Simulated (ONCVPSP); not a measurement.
## U (Z = 92): ONCV pseudisation with PBE, fully relativistic reference atom.

ONCVPSP 4.0.1 input, shortened (lines: element, Z, core and valence counts, functional; n l f; lmax; l rc ep ncon nbas qcut; lloc lpopt rc5 dvloc0; l nproj debl; icmod fcfact rcfact), PBE, fully relativistic:

```
  U 92.00   13    5        4      upf
    1    0    2.00
    2    0    2.00
    2    1    6.00
    3    0    2.00
    3    1    6.00
    3    2   10.00
    4    0    2.00
    4    1    6.00
    4    2   10.00
    4    3   14.00
    5    0    2.00
    5    1    6.00
    5    2   10.00
    5    3    3.00
    6    0    2.00
    6    1    6.00
    6    2    1.00
    7    0    2.00
    3
    0    2.15    0.00    4    8    5.60
    1    2.20    0.00    3    8    6.70
    2    4.00    0.00    4    8    4.70
    3    1.75    0.00    4    9   10.30
    4    5    1.30    0.00
    0    2    3.00
    1    2    1.60
    2    2    3.90
    3    2    1.50
    3    4.75    1.05
```

Open shells are filled in proportion to 2j + 1.

All-electron outer shells of the reference configuration (PBE, scalar-relativistic, ld1.x):

| shell | level (eV) | outermost node (bohr) | outermost maximum (bohr) |
| --- | --- | --- | --- |
| 5d | -98.98 | 0.43 | 0.80 |
| 6s | -47.86 | 0.78 | 1.35 |
| 6p | -23.24 | 0.89 | 1.61 |
| 7s | -4.23 | 1.75 | 3.50 |
| 5f | -3.34 | 0.44 | 1.05 |
| 6d | -2.33 | 1.07 | 2.41 |

Problem. Estimate the cutoffs (Ha) at which the residual kinetic energy of the hardest occupied pseudo-wave falls to 1 and 0.1 mHa per electron.

Solution. 39 Ha and 44 Ha.

Problem. What does a ghost test show?

Solution. Ghosts flagged at negative energy: s at -153.2 eV; GHOST(+) flagged for p3/2 at 7.3 eV, d3/2 at 31.6 eV, p1/2 at 63.6 eV, d5/2 at 106.6 eV, d3/2 at 107.6 eV. A true bound ghost makes a file unfit for plane-wave use.

Problem. Which valence shell sets the plane-wave cutoff?

Solution. 5f: 39 Ha for 1 mHa per electron, against 14 Ha for 6p.

Its largest configuration-test error is -44 meV (5f3 6s2 6p6 6d1 7s0). 1 of 4 tests not solved or not reliable.

Timing: the ONCVPSP run behind this needed 9.8 s (wall time) on one thread (processor not recorded).
